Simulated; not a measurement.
Reactions of C2H6F2Ge, SMILES `[CH3][Ge]([CH3])([F])[F]`.

Isolated molecules relaxed with PBE0-D4/def2-TZVP; ΔE leaves out vibrations. CBS: MP2 limit from def2 TZ/QZ plus the TZ coupled-cluster correction, frozen cores. This one scheme is used for every species, atoms too. DFT in def2-TZVPP. No spin–orbit coupling; open shells (•) take unrestricted orbitals. Spin–orbit coupling would lower the free atoms: a little for C, F; clearly for Ge. Bonds to Br, Ge are less sure, by a few kJ/mol each and by 10 to 20 or more in all where they break to atoms, as the def2 sets lack core-valence functions. Scalar relativity is left out up to krypton. One conformer a species, not always the lowest.

| reaction | MP2/CBS(def2) (kcal/mol) | HF/CBS(def2) (kcal/mol) | ωB97X-V (kcal/mol) | B2PLYP (kcal/mol) |
| --- | --- | --- | --- | --- |
| `[CH3][Ge]([CH3])([F])[F]` + CH₃SH → `C[S][Ge]([CH3])([F])[F]` + CH₄ | -13.3 | -11.2 | -12.5 | -12.6 |
| `[CH3][Ge]([CH3])([F])[F]` + H–F → `[CH3][Ge]([F])([F])[F]` + CH₄ | -16.1 | -24.0 | -19.4 | -20.0 |
| `[CH3][Ge]([CH3])([F])[F]` → 2 C• + 2 F• + Ge• + 6 H• | 1011.9 | 741.9 | 993.9 | 981.6 |
| `[CH3][Ge]([CH3])([F])[F]` + H₂O → `[CH3][Ge]([CH3])([OH])[F]` + H–F | 7.1 | 10.5 | 8.9 | 8.7 |
| `[CH3][Ge]([CH3])([F])[F]` + `CC(O)O` → `CCC(O)O` + `[CH3][GeH]([F])[F]` | 12.5 | 10.6 | 11.1 | 11.9 |
| `[CH3][Ge]([CH3])([F])[F]` → fluoromethane + `[CH3][Ge][F]` | 73.1 | 64.6 | 68.9 | 65.6 |
| `[CH3][Ge]([CH3])([F])[F]` → `[CH3][GeH]([F])[F]` + `[CH2]` (triplet) | 119.5 | 79.3 | 117.7 | 113.3 |
| `[CH3][Ge]([CH3])([F])[F]` + H₂O → `[CH3][Ge]([OH])([F])[F]` + CH₄ | -11.9 | -16.7 | -13.7 | -14.3 |
| `[CH3][Ge]([CH3])([F])[F]` + HBr → `[CH3][Ge]([F])([F])[Br]` + CH₄ | -20.8 | -22.8 | -20.6 | -21.2 |

Q: Give the CCSD(T)/CBS values in the same order. (An estimate is asked.)

A: The calculation gave: -12.4, -16.6, 994.8, 7.7, 12.0, 68.5, 116.1, -11.9, -19.8 kcal/mol.

Largest T1 diagnostic: 0.013, for `[CH3][Ge][F]`.

Wall-clock times of runs on species here (2 to 13 atoms): PBE0-D4/def2-TZVPP single point (17 runs), 0.15 to 6.5 s each on 2 to 4 threads, plus one NVIDIA H100 GPU for one of the runs; PBE0-D4/def2-TZVP vibrational analysis (16 runs), 0.8 s to 4.7 min each on 2 to 4 threads, plus one NVIDIA H100 GPU for 2 of the runs. They ran on various AMD EPYC, Arm Neoverse and Intel Xeon processors (where recorded). Some hosts and some GPUs were shared with other jobs. The program was a development build.
